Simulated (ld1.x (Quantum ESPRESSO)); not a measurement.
At (Z = 85) TM: all-electron and pseudo phase curves

At, norm-conserving Troullier–Martins (Kleinman–Bylander form), made with ld1.x (Quantum ESPRESSO) 7.5 (PBE, scalar-relativistic). Core [Xe] 4f14, reference 5d10 6s2 6p5. Waves: 6s (bound): rc 1.30 bohr; 6p (bound): rc 2.05 bohr; 5d (bound): rc 1.80 bohr. Local part: the d channel. Core correction: Bessel-smoothed model core inside 1.30 bohr.

The phase is arctan(r·u′/u) with u = r·R(r), unwrapped; energies in Ry, scanned from -5 to 5 Ry. A pole is an energy at which the radial function vanishes at the test radius. The pseudo phase is shifted by a multiple of π to meet the all-electron one at the reference energy, and phase errors are pseudo minus all-electron; the curves can meet again beyond the range given. Levels narrower than the energy grid can be missing from the lists of poles.

Question: For each channel, where are the poles, and over which energies does the pseudopotential scatter like the atom?

Answer:

| channel | radius (bohr) | reference energy (Ry) | poles, all-electron | poles, pseudo | unbroken range about the reference energy with phases within 0.05 rad | phase error 1 Ry above the reference energy (rad) |
| --- | --- | --- | --- | --- | --- | --- |
| s | 2.26 | -1.42 | 0.46 | 0.51 | below 4.0 | +0.003 |
| p | 2.26 | -0.49 | 2.82 | -2.48, 2.82 | above -2.2 | +0.004 |
| d | 2.26 | -2.91 | -2.73 | -2.73 | the whole range | +0.000 |

Note: ghost states, extra bound levels that the all-electron valence spectrum of the same l lacks: s at -86.8 eV, p at -34.0 eV. A true bound ghost makes a file unfit for plane-wave use.

Phases in the p channel:

```tsv
E (Ry)	all-electron	pseudo
-5.00	1.340	4.474
-4.48	1.321	4.454
-3.96	1.297	4.428
-3.44	1.266	4.391
-2.92	1.224	4.327
-2.40	1.160	1.290
-1.88	1.057	1.078
-1.36	0.861	0.870
-0.84	0.415	0.418
-0.32	-0.423	-0.422
0.20	-1.014	-1.011
0.72	-1.270	-1.266
1.24	-1.398	-1.395
1.76	-1.476	-1.474
2.28	-1.529	-1.528
2.80	-1.569	-1.569
3.32	-1.603	-1.605
3.84	-1.633	-1.638
4.36	-1.662	-1.671
4.88	-1.693	-1.707
```

The run behind this needed 3.3 s (wall time) on one thread (processor not recorded).
